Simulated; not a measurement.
All-electron atom: Cn in [Rn] 5f14 6d10 7s2 (a chosen configuration; the ground configuration is not known).

Calculated with a radial shooting solver on a logarithmic mesh with Libxc functionals: Dirac Kohn-Sham, BLYP, spin-unpolarised, spherical densities, finite nucleus; Fermi nuclear charge, rms radius 6.07 fm (estimated from 0.836 A^(1/3) + 0.57 fm).

Energy parts (eV):
part                       energy
total                 -1288671.16
kinetic                1839001.64
electron-nucleus      -3568502.65
Hartree                 460015.59
exchange-correlation    -19185.73

Orbitals (lengths in bohr, moments of r in powers of bohr; r(90%) holds 90 % of the orbital's charge):
orbital,occ.,eigenvalue (eV),<1/r>,r(90%),small-component weight
1s1/2,2,-191348.0,185.8,0.0187,2.06e-01
2s1/2,2,-38865.91,49.81,0.0652,5.08e-02
2p1/2,2,-37907.09,50.58,0.0548,5.16e-02
2p3/2,4,-27064.26,28.75,0.0728,3.89e-02
3s1/2,2,-10402.20,17.44,0.159,1.79e-02
3p1/2,2,-9922.240,17.52,0.151,1.80e-02
3p3/2,4,-7302.471,11.72,0.184,1.42e-02
3d3/2,4,-6538.481,11.62,0.163,1.41e-02
3d5/2,6,-6090.717,10.76,0.171,1.33e-02
4s1/2,2,-2962.524,7.410,0.329,6.96e-03
4p1/2,2,-2725.663,7.348,0.326,6.89e-03
4p3/2,4,-1980.001,5.375,0.387,5.44e-03
4d3/2,4,-1608.805,5.208,0.383,5.20e-03
4d5/2,6,-1488.352,4.900,0.399,4.91e-03
4f5/2,6,-1001.156,4.686,0.381,4.55e-03
4f7/2,8,-965.7453,4.572,0.388,4.43e-03
5s1/2,2,-762.4852,3.420,0.639,2.63e-03
5p1/2,2,-656.3090,3.322,0.654,2.53e-03
5p3/2,4,-443.0694,2.557,0.774,1.94e-03
5d3/2,4,-287.7654,2.353,0.833,1.69e-03
5d5/2,6,-257.5865,2.226,0.870,1.57e-03
6s1/2,2,-134.3295,1.514,1.31,7.77e-04
6p1/2,2,-96.2015,1.402,1.41,6.81e-04
5f5/2,6,-74.8759,1.851,1.06,1.14e-03
5f7/2,8,-68.5589,1.802,1.09,1.09e-03
6p3/2,4,-52.3402,1.068,1.76,4.50e-04
6d3/2,4,-10.0096,0.7846,2.54,2.45e-04
7s1/2,2,-9.2265,0.5201,3.66,1.05e-04
6d5/2,6,-6.8362,0.7142,2.83,2.05e-04
7p1/2,0,-2.7013,0.3810,5.27,5.25e-05

The highest occupied level is 6d5/2 at -6.836 eV. Summed over all electrons, <r^2> = 79.04 bohr^2, which gives a Langevin (diamagnetic) susceptibility term of -62.6 x 10^-6 cm^3/mol.

Run time: the calculation behind this needed 0.19 s (wall time) on one thread (processor not recorded).
